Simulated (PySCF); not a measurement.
Isomers of C4H7F3Ge. The calculation used PBE0-D3(BJ)/def2-SVP geometry optimisation, gas phase in PySCF 2.14.0. Energies are electronic, without zero-point or thermal terms, for one conformer each. No frequencies were run at this level. Point groups hold within 0.08 Å.

Question: Order them by energy at this level, lowest first, and give relative energies in kJ/mol.
A. `[CH2:1]=[CH:2][CH2:3][GeH2:4][C:5]([F:6])([F:7])[F:8]` with C1–C2–C3–Ge4 -109°, C2–C3–Ge4–C5 -66°
B. `[CH2:1]=[C:2]([CH3:3])[GeH2:4][C:5]([F:6])([F:7])[F:8]` with C1–C2–Ge4–C5 117°

Answer: B (0.0), A (1.4).

Neighbours about 10 kJ/mol apart or less (C=[C](C)[GeH2][C](F)(F)F and C=C[CH2][GeH2][C](F)(F)F) can change places with a better method, another conformer or zero-point energy.

```json
{"SMILES": "C=[C](C)[GeH2][C](F)(F)F", "E (Eh)": "-2531.82080", "E rel (kJ/mol)": "0.0", "dipole (D)": "2.30", "point group": "C1", "A, B, C (MHz)": "2230, 984.1, 879.7"}
{"SMILES": "C=C[CH2][GeH2][C](F)(F)F", "E (Eh)": "-2531.82027", "E rel (kJ/mol)": "1.4", "dipole (D)": "2.14", "point group": "C1", "A, B, C (MHz)": "2201, 925.3, 783.5"}
```

How do the relative energies change in single points at HF/pcSseg-1 (no added dispersion term) on the same geometries?

```tsv
SMILES	PBE0-D3(BJ)/def2-SVP (kJ/mol)	HF/pcSseg-1 (kJ/mol)	shift
C=[C](C)[GeH2][C](F)(F)F	0.0	0.0	0.0
C=C[CH2][GeH2][C](F)(F)F	1.4	2.9	+1.5
```

Each column counts from its own lowest isomer. The order is unchanged; the largest shift is 1.5 kJ/mol.

As an exercise, what shares would exp(−E/RT) give at 2000 K from these electronic energies alone (no entropy, no degeneracies)?

RT = 16.629 kJ/mol: C=[C](C)[GeH2][C](F)(F)F 52.1 %, C=C[CH2][GeH2][C](F)(F)F 47.9 %.

Wall times with 15 atoms in the input: HF/pcSseg-1 NMR shielding (2 runs), 16 to 17 s each; PBE0-D3(BJ)/def2-SVP geometry optimisation (2 runs), 2.3 to 4.1 min each. They ran on one thread of Arm Neoverse V1 or Arm Neoverse V2. Each time covers all that its run computed. The hosts were shared with other jobs, which can slow a run.
